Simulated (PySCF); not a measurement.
These 6 structures share the formula C3H11NOSi3. Level of theory: PySCF, PBE0-D3(BJ)/def2-SVP geometry optimisation, gas phase. One conformer each; no zero-point energy, no entropy. No frequencies were run at this level. Point groups hold within 0.08 Å.

Question: Rank from lowest to highest electronic energy at this level (kcal/mol).
A. `[CH3:1][CH2:2][O:3][Si@H:4]([C:5]#[N:6])[SiH2:7][SiH3:8]` with C1–C2–O3–Si4 176°, C2–O3–Si4–C5 -57°, O3–Si4–Si7–Si8 37°
B. `[CH:1]#[C:2][SiH2:3][N:4]([SiH3:5])[SiH2:6][O:7][CH3:8]` with C2–Si3–N4–Si5 122°, Si3–N4–Si6–O7 -20°, N4–Si6–O7–C8 133°
C. `[CH3:1][C:2]#[C:3][Si@@H:4]([OH:5])[N:6]([SiH3:7])[SiH3:8]` with C3–Si4–O5–H 53°, C3–Si4–N6–Si7 -6°
D. `[CH3:1][CH2:2][Si@H:3]([O:4][SiH3:5])[SiH2:6][C:7]#[N:8]` with C1–C2–Si3–O4 66°, C2–Si3–O4–Si5 -37°, C2–Si3–Si6–C7 -44°
E. `[CH:1]#[C:2][Si@@H:3]([O:4][SiH3:5])[SiH2:6][NH:7][CH3:8]` with C2–Si3–O4–Si5 -27°, C2–Si3–Si6–N7 61°, Si3–Si6–N7–C8 -62°
F. `[CH3:1][CH2:2][SiH2:3][Si@@H:4]([C:5]#[N:6])[O:7][SiH3:8]` with C1–C2–Si3–Si4 58°, C2–Si3–Si4–C5 39°, Si3–Si4–O7–Si8 -87°

Answer: D (0.0), F (1.4), C (6.8), B (28.8), A (30.8), E (32.2).

As drawn, the lowest has a C≡N group, which the highest lacks; the highest has a C≡C bond and an N–H bond, which the lowest lacks. Neighbours under 2.5 kcal/mol apart (CC[Si@H](O[SiH3])[SiH2]C#N and CC[SiH2][Si@@H](C#N)O[SiH3]; C#C[SiH2]N([SiH3])[SiH2]OC and CCO[Si@H](C#N)[SiH2][SiH3]; CCO[Si@H](C#N)[SiH2][SiH3] and C#C[Si@@H](O[SiH3])[SiH2]NC) can change places with a better method, another conformer or zero-point energy.

```tsv
SMILES	E (Eh)	E rel (kcal/mol)	dipole (D)	point group	A, B, C (MHz)
CC[Si@H](O[SiH3])[SiH2]C#N	-1118.35870	0.0	3.42	C1	1880, 644.0, 560.5
CC[SiH2][Si@@H](C#N)O[SiH3]	-1118.35642	1.4	2.70	C1	1835, 632.7, 530.7
CC#C[Si@@H](O)N([SiH3])[SiH3]	-1118.34784	6.8	2.94	C1	1778, 711.5, 544.1
C#C[SiH2]N([SiH3])[SiH2]OC	-1118.31284	28.8	1.77	C1	1460, 942.7, 660.2
CCO[Si@H](C#N)[SiH2][SiH3]	-1118.30961	30.8	3.12	C1	1153, 797.2, 609.6
C#C[Si@@H](O[SiH3])[SiH2]NC	-1118.30739	32.2	1.82	C1	1900, 619.7, 496.2
```

Q: How do the relative energies change in single points at PBE0/pcSseg-1 (no added dispersion term) on the same geometries?

A: 
```csv
SMILES,PBE0-D3(BJ)/def2-SVP (kcal/mol),PBE0/pcSseg-1 (kcal/mol),shift
CC[Si@H](O[SiH3])[SiH2]C#N,0.0,0.0,0.0
CC[SiH2][Si@@H](C#N)O[SiH3],1.4,0.8,-0.6
CC#C[Si@@H](O)N([SiH3])[SiH3],6.8,7.5,+0.7
C#C[SiH2]N([SiH3])[SiH2]OC,28.8,29.8,+1.0
CCO[Si@H](C#N)[SiH2][SiH3],30.8,30.7,-0.1
C#C[Si@@H](O[SiH3])[SiH2]NC,32.2,31.6,-0.6
```

Each column counts from its own lowest isomer. The order is unchanged; the largest shift is 1.0 kcal/mol.

Q: As an exercise, what shares would exp(−E/RT) give at 500 K from these electronic energies alone (no entropy, no degeneracies)?

A: RT = 0.994 kcal/mol: CC[Si@H](O[SiH3])[SiH2]C#N 80.8 %, CC[SiH2][Si@@H](C#N)O[SiH3] 19.1 %, CC#C[Si@@H](O)N([SiH3])[SiH3] 0.1 %, C#C[SiH2]N([SiH3])[SiH2]OC under 0.1 %, CCO[Si@H](C#N)[SiH2][SiH3] under 0.1 %, C#C[Si@@H](O[SiH3])[SiH2]NC under 0.1 %.

Wall time of the runs with 19 atoms in the input: PBE0/pcSseg-1 NMR shielding (6 runs), 35 to 79 s each; PBE0-D3(BJ)/def2-SVP geometry optimisation (6 runs), 5 to 12 min each. They ran on one thread of Arm Neoverse N1 or Arm Neoverse V2. This isn't a like-for-like benchmark. The hosts were shared, so the times are rough.
